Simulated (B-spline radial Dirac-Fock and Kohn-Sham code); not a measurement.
**X-ray scattering factor of Rf⁹⁴⁺**

System: Rf⁹⁴⁺ in the configuration [He] 2s2 2p6 (predicted ground configuration).

Input of the calculation (task.json; shells as n, l, electrons):

```json
{"items": [{
  "Z": 104,
  "q": 94,
  "cfg": [[1, 0, 2], [2, 0, 2], [2, 1, 6]],
  "A": 267,
  "rrms": 5.9532,
  "do": ["scatter"],
  "s": [0.0, 0.09, 0.11, 0.13, 0.16, 0.19, 0.23, 0.28, 0.35, 0.42, 0.51, 0.63, 0.76, 0.93, 1.13, 1.38, 1.68, 2.04, 2.49, 3.03, 3.69, 4.49, 5.47],
  "pz": [0, 0.1, 0.2, 0.3, 0.4, 0.5, 0.6, 0.8, 1.0, 1.2, 1.4, 1.6, 1.8, 2.0, 2.5, 3.0, 4.0, 5.0, 7.0, 10.0, 15.0, 20.0, 30.0, 40.0, 60.0, 100.0],
  "hv_scatter": [5000, 8047.8, 17479.3, 20000, 30000, 200000, 500000, 1000000]
}]}
```

Launch: `python xray_run.py task.json out`

Method: configuration-average Dirac-Fock orbitals. Computed with an atomic code on a B-spline grid. f₀ is the Fourier transform of the spherical electron density, S the Waller-Hartree incoherent function, and s = sin θ/λ. The electron scattering factor follows from the Mott-Bethe formula f_e = 0.023934 Å⁻¹·(Z − f₀)/s².

```
s (Å⁻¹)      f₀      S  f_e (Å)
      0  10.000  0.000        –
   0.09   9.999  0.001  277.756
   0.11   9.998  0.002  185.937
   0.13   9.998  0.003  133.128
   0.16   9.996  0.005   87.886
   0.19   9.995  0.006   62.325
   0.23   9.992  0.009   42.533
   0.28   9.989  0.014   28.700
   0.35   9.982  0.022   18.369
   0.42   9.974  0.031   12.757
   0.51   9.962  0.046    8.653
   0.63   9.942  0.070    5.672
   0.76   9.916  0.102    3.899
   0.93   9.874  0.152    2.605
   1.13   9.816  0.222    1.765
   1.38   9.727  0.328    1.185
   1.68   9.599  0.480    0.801
   2.04   9.417  0.694    0.544
   2.49   9.149  1.004    0.366
   3.03   8.777  1.425    0.248
   3.69   8.264  1.991    0.168
   4.49   7.586  2.713    0.114
   5.47   6.723  3.594    0.078
```

f₀ starts at the number of electrons, 10. The sum of ⟨r²⟩ over the electrons is 0.01987 bohr². For an ion f_e diverges as s goes to zero, because of the net charge.
